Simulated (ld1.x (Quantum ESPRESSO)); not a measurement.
# Am (Z = 95): ultrasoft pseudisation with PBE, scalar-relativistic reference atom.

* Element: americium (Am)
* Generator: ld1.x (Quantum ESPRESSO) 7.5
* Type: ultrasoft
* Functional: PBE
* Relativity: scalar-relativistic
* Frozen core: [Xe] 4f14 5d10 6s2
* Valence charge: 15
* Reference configuration: 5f7 6p6 6d0 7s0.5 7p0 (charge +1.5)
* Partial waves: 7s (bound): rcut 2.70, rcutus 3.60 bohr; 7s channel at -0.15 Ry: rcut 2.70, rcutus 3.60 bohr; 6p (bound): rcut 2.25, rcutus 2.70 bohr; 7p (bound, empty): rcut 2.25, rcutus 2.70 bohr; 6d (bound, empty): rcut 3.55, rcutus 4.20 bohr; 6d channel at 4.1 Ry: rcut 3.55, rcutus 4.20 bohr; 5f (bound): rcut 0.85, rcutus 1.10 bohr; 5f channel at 2.45 Ry: rcut 0.85, rcutus 1.10 bohr
* Local potential: all-electron potential smoothed inside 3.00 bohr (lloc = -1)
* Core correction: a·sin(br)/r model core inside 1.00 bohr
* Augmentation charge: built from norm-conserving waves at rcut, not smoothed further

All-electron outer shells of the reference configuration (PBE, scalar-relativistic, ld1.x):

| shell | level (eV) | outermost node (bohr) | outermost maximum (bohr) |
| --- | --- | --- | --- |
| 5d | -120.93 | 0.41 | 0.75 |
| 6s | -60.72 | 0.73 | 1.26 |
| 6p | -32.74 | 0.83 | 1.52 |
| 5f | -12.32 | 0.41 | 0.96 |
| 7s | -11.86 | 1.65 | 3.19 |
| 6d | -9.86 | 1.00 | 2.27 |
| 7p | -7.43 | 2.09 | 4.25 |

Calculated quality:

```json
{
  "Configuration tests": "test run stopped at test 1 of 7 (negative rho)",
  "Lowest eigenvalue of the overlap operator": "0.13 (d channel)"
}
```

An occupied level of the Bessel-basis test differs from the generator's by 0.28 Ry, so cutoffs and ghosts were not judged.

Generation and tests took about 1.2 s on one core of a shared server CPU.
